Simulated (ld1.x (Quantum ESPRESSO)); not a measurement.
**radium (Ra), TM: configuration errors across variants**

ld1.x (Quantum ESPRESSO) 7.5 input, shortened:

```
&input
   title='Ra', zed=88., rel=0, dft='PZ', iswitch=3,
   config='[Rn] 6d0 7s2 7p0'
 /
 &inputp
   pseudotype=2, tm=.true., lloc=-1, rcloc=2.55,
   nlcc=.true.
 /
3
7S  1  0   2.00   0.00  4.20  4.20  0.0
7P  2  1   0.00   0.00  3.40  3.40  0.0
6D  3  2   0.00   0.00  4.20  4.20  0.0
 &test
   configts(1)='6d0 7s2 7p0'
 /
```

All-electron excitation energies from the reference (eV): (1) 6d0 7s1 7p0 5.109; (2) 6d0 7s1.5 7p0 2.041; (3) 6d0 7s1 7p1 1.768; (4) 6d1 7s1 7p0 0.550; (5) 6d0 7s0 7p1 7.335; (6) 6d0 7s0 7p2 3.612; (7) 6d1 7s0 7p0 4.965; (8) 6d0 7s1 7p0 spin 4.978; (9) 6d0 7s1.5 7p0 spin 2.016.

Spin tests fill each open shell by Hund’s rule, majority spin first.

The default core radius of the base comes out at 3.44 bohr.

Tests that are not counted but printed errors over 1 eV. “local potential the d channel”: 6d0 7s0 7p2 (solver errors, printed error -5.9 eV).

4 further variants failed, have other tests or another functional or relativity, and are left out.

A true bound ghost makes a file unfit for plane-wave use even where its test errors are small: the radial tests pick states by their node count and pass the ghost by. Where a test does run into it, the solver fails or the error is huge.

Errors AE − PS in meV (a dash: test not solved or not reliable):

```tsv
change	(1)	(2)	(3)	(4)	(5)	(6)	(7)	(8)	(9)	bound ghosts
base	-0.5	+0.5	-1.2	-28	-23	-9.3	-32	-2.0	+0.7	s, p
local potential the d channel	-6.9	-1.2	+5.3	-32	–	–	-32	-6.7	-0.9	p, s
wave 6d (bound): rc 4.20 bohr becomes 6d (bound): rc 5.42 bohr	-0.5	+0.5	-1.2	-10	-23	-9.3	-13	-2.0	+0.7	s, p
local potential all-electron potential smoothed inside 2.94 bohr (lloc = -1)	-2.7	0.0	-1.8	-29	-35	-14	-32	-3.6	+0.2	p, s
```

Task: Give the same row for: core correction a·sin(br)/r model core inside 2.32 bohr.

Result: -1.0, +0.4, -6.7, -51, -36, -33, -61, -4.5, +0.3; bound ghosts: s, p.

Time and hardware: 5 timed runs behind this needed 1.8 to 1.9 s of wall time each (median 1.8 s), on one thread (processor not recorded).
